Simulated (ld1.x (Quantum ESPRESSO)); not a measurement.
# Configuration tests for neptunium (Np) (TM)

| Property | Result |
| --- | --- |
| Element | neptunium (Np) |
| Generator | ld1.x (Quantum ESPRESSO) 7.5 |
| Type | norm-conserving Troullier–Martins (Kleinman–Bylander form) |
| Functional | PBE |
| Relativity | scalar-relativistic |
| Frozen core | [Xe] 4f14 5d10 |
| Valence charge | 15 |
| Reference configuration | 5f3.5 6s2 6p6 6d1.5 7s2 7p0 |
| Partial waves | 6s (bound): rc 1.75 bohr; 6p (bound): rc 1.80 bohr; 6d (bound): rc 2.55 bohr; 5f (bound): rc 1.30 bohr |
| Local potential | all-electron potential smoothed inside 1.95 bohr (lloc = -1) |
| Core correction | a·sin(br)/r model core inside 1.15 bohr |

Occupied shells without a wave of their own: 7s. They enter only through the test configuration that unscreens the potential, and ld1.x also counts them in the model core charge.

Energies are relative to the spin-unpolarised reference configuration 5f3.5 6s2 6p6 6d1.5 7s2 7p0; without spin polarisation the order of configurations can differ from experiment. Not all tests gave a result: 1 of 7 tests not solved or not reliable. Left out of the table: 5f4 6s2 6p6 6d1 7s0 7p2 (solver errors, printed error -1626 eV). The frozen-core shift is the all-electron ΔE with the core orbitals held at their reference shape minus the fully relaxed ΔE.

ld1.x takes every shell without a wave as core, so the model core holds the 7s electrons as well and exchange and correlation see them twice. This cancels in the reference configuration, but the file is broken for other ones, and its errors say nothing about a proper core correction.

| valence configuration | charge | ΔE all-electron (eV) | error AE − PS (meV) | frozen-core shift (meV) |
| --- | --- | --- | --- | --- |
| 5f4 6s2 6p6 6d1 7s2 7p0 | 0 | -1.320 | -28 | +41 |
| 5f4 6s2 6p6 6d1 7s1 7p0 | +1 | 5.497 | -511 | +45 |
| 5f4 6s2 6p6 6d1 7s0 7p0 | +2 | 17.751 | -1462 | +52 |
| 5f5 6s2 6p6 6d0 7s2 7p0 | 0 | -2.298 | -99 | +154 |
| 5f4 6s2 6p5 6d1 7s2 7p0 | +1 | 27.102 | -174 | +75 |
| 5f4 6s2 6p6 6d1 7s1.5 7p0 | +0.5 | 1.445 | -217 | +43 |

These tests converged, but a pseudo level misses the all-electron one widely, so the file describes the atom poorly there or has found another state: 5f4 6s2 6p6 6d1 7s1 7p0: empty 7p by 3.4 eV; 5f4 6s2 6p6 6d1 7s0 7p0: empty 7p by 5.0 eV; 5f4 6s2 6p6 6d1 7s1.5 7p0: empty 7p by 2.2 eV.

The potential misses its own reference levels by up to 0.3 eV.

Cost: the run behind this needed 5.5 s on one thread (processor not recorded).
